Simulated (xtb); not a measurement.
xtb input (GFN1-xTB):

```bash
xtb mol.xyz --gfn 1 --sp --chrg 1 --uhf 0
```
mol.xyz:
```
5

B      0.77817726    -0.09474492    -0.01515003
N     -0.52344474     0.06373063     0.01019074
H      1.93787378    -0.23594071    -0.03772771
H     -0.97808876     0.97067254     0.12878220
H     -1.18655813    -0.70712167    -0.08663953
```

Output:

```
           -------------------------------------------------
          |                Calculation Setup                |
           -------------------------------------------------

           -------------------------------------------------
          |                 G F N 1 - x T B                 |
           -------------------------------------------------

        Reference                      10.1021/acs.jctc.7b00118
      * Hamiltonian:
        H0-scaling (s, p, d)           1.850000    2.250000    2.000000
        zeta-weighting                 0.000000
      * Dispersion:
        s8                             2.400000
        a1                             0.630000
        a2                             5.000000
        s9                             0.000000
      * Repulsion:
        kExp                           1.500000
        rExp                           1.000000
      * Coulomb:
        alpha                          2.000000
        third order                    atomic
        anisotropic                    false
      * Halogen bond correction:
        rad-scale                      1.300000
        damping                        0.440000

          ...................................................
          :                      SETUP                      :
          :.................................................:
          :  # basis functions                  14          :
          :  # atomic orbitals                  14          :
          :  # shells                           10          :
          :  # electrons                        10          :
          :  # halogen bonds                     0          :
          :  max. iterations                   250          :
          :  Hamiltonian                  GFN1-xTB          :
          :  restarted?                      false          :
          :  GBSA solvation                  false          :
          :  PC potential                    false          :
          :  electronic temp.          300.0000000     K    :
          :  accuracy                    1.0000000          :
          :  -> integral cutoff          0.2500000E+02      :
          :  -> integral neglect         0.1000000E-07      :
          :  -> SCF convergence          0.1000000E-05 Eh   :
          :  -> wf. convergence          0.2000000E-04 e    :
          :  Broyden damping             0.4000000          :
          :  net charge                          1          :
          :  unpaired electrons                  0          :
          ...................................................

 iter      E             dE          RMSdq      gap      omega  full diag
   1     -5.7944885 -0.579449E+01  0.610E+00    5.35       0.0  T
   2     -5.8093411 -0.148526E-01  0.342E+00    4.99       1.0  T
   3     -5.8094990 -0.157944E-03  0.929E-01    5.31       1.0  T
   4     -5.8102073 -0.708267E-03  0.198E-01    5.11       1.0  T
   5     -5.8103028 -0.954957E-04  0.264E-02    5.14       1.7  T
   6     -5.8103052 -0.240029E-05  0.105E-02    5.13       4.3  T
   7     -5.8103058 -0.577101E-06  0.191E-04    5.13     234.7  T
   8     -5.8103058 -0.142024E-09  0.308E-05    5.13    1452.2  T

   *** convergence criteria satisfied after 8 iterations ***

         #    Occupation            Energy/Eh            Energy/eV
      -------------------------------------------------------------
         1        2.0000           -1.0507359             -28.5920
         2        2.0000           -0.8676653             -23.6104
         3        2.0000           -0.8488523             -23.0984
         4        2.0000           -0.7843639             -21.3436
         5        2.0000           -0.7540376             -20.5184 (HOMO)
         6                         -0.5653644             -15.3843 (LUMO)
         7                         -0.5113385             -13.9142
         8                         -0.3845764             -10.4649
         9                         -0.3333811              -9.0718
        10                         -0.3169585              -8.6249
       ...                                ...                  ...
        14                          0.8334819              22.6802
      -------------------------------------------------------------
                  HL-Gap            0.1886733 Eh            5.1341 eV
             Fermi-level           -0.6597010 Eh          -17.9514 eV

 SCC (total)                   0 d,  0 h,  0 min,  0.005 sec
 SCC setup                      ...        0 min,  0.000 sec (  3.009%)
 Dispersion                     ...        0 min,  0.000 sec (  1.341%)
 classical contributions        ...        0 min,  0.000 sec (  0.668%)
 integral evaluation            ...        0 min,  0.001 sec ( 19.652%)
 iterations                     ...        0 min,  0.002 sec ( 38.153%)
 molecular gradient             ...        0 min,  0.002 sec ( 31.723%)
 printout                       ...        0 min,  0.000 sec (  4.927%)

         :::::::::::::::::::::::::::::::::::::::::::::::::::::
         ::                     SUMMARY                     ::
         :::::::::::::::::::::::::::::::::::::::::::::::::::::
         :: total energy              -5.717173142212 Eh    ::
         :: gradient norm              0.014277130467 Eh/a0 ::
         :: HOMO-LUMO gap              5.134061155338 eV    ::
         ::.................................................::
         :: SCC energy                -5.810305763066 Eh    ::
         :: -> electrostatic           0.142711914615 Eh    ::
         :: repulsion energy           0.093832081384 Eh    ::
         :: dispersion energy         -0.000699460530 Eh    ::
         :: halogen bond corr.         0.000000000000 Eh    ::
         :: add. restraining           0.000000000000 Eh    ::
         :: total charge               1.000000000000 e     ::
         :::::::::::::::::::::::::::::::::::::::::::::::::::::

           -------------------------------------------------
          |                Property Printout                |
           -------------------------------------------------

    * Orbital Energies and Occupations

         #    Occupation            Energy/Eh            Energy/eV
      -------------------------------------------------------------
         1        2.0000           -1.0507359             -28.5920
         2        2.0000           -0.8676653             -23.6104
         3        2.0000           -0.8488523             -23.0984
         4        2.0000           -0.7843639             -21.3436
         5        2.0000           -0.7540376             -20.5184 (HOMO)
         6                         -0.5653644             -15.3843 (LUMO)
         7                         -0.5113385             -13.9142
         8                         -0.3845764             -10.4649
         9                         -0.3333811              -9.0718
        10                         -0.3169585              -8.6249
        11                         -0.2004818              -5.4554
        12                          0.0204418               0.5562
        13                          0.1618269               4.4035
        14                          0.8334819              22.6802
      -------------------------------------------------------------
                  HL-Gap            0.1886733 Eh            5.1341 eV
             Fermi-level           -0.6597010 Eh          -17.9514 eV

  Mulliken/CM5 charges         n(s)   n(p)   n(d)
     1B     0.57186  0.44961   1.060  1.368  0.000
     2N    -0.33205 -0.70135   1.450  3.882  0.000
     3H     0.10425  0.21544   0.896  0.000  0.000
     4H     0.32797  0.51815   0.672  0.000  0.000
     5H     0.32797  0.51815   0.672  0.000  0.000
Note: The following floating-point exceptions are signalling: IEEE_DENORMAL
normal termination of xtb

Wiberg/Mayer (AO) data.
largest (>0.10) Wiberg bond orders for each atom

 ---------------------------------------------------------------------------
     #   Z sym  total        # sym  WBO       # sym  WBO       # sym  WBO
 ---------------------------------------------------------------------------
     1   5 B    2.833 --     2 N    1.773     3 H    0.960
     2   7 N    3.455 --     1 B    1.773     5 H    0.835     4 H    0.835
     3   1 H    0.983 --     1 B    0.960
     4   1 H    0.891 --     2 N    0.835
     5   1 H    0.891 --     2 N    0.835
 ---------------------------------------------------------------------------

Topologies differ in total number of bonds
Writing topology from bond orders to xtbtopo.mol

 dipole moment from electron density (au)
     X       Y       Z
   0.0018  -0.0002  -0.0000  total (Debye):    0.005

           -------------------------------------------------
          | TOTAL ENERGY               -5.717173142212 Eh   |
          | GRADIENT NORM               0.014277130467 Eh/α |
          | HOMO-LUMO GAP               5.134061155338 eV   |
           -------------------------------------------------

------------------------------------------------------------------------
------------------------------------------------------------------------
 total:
 SCF:
```
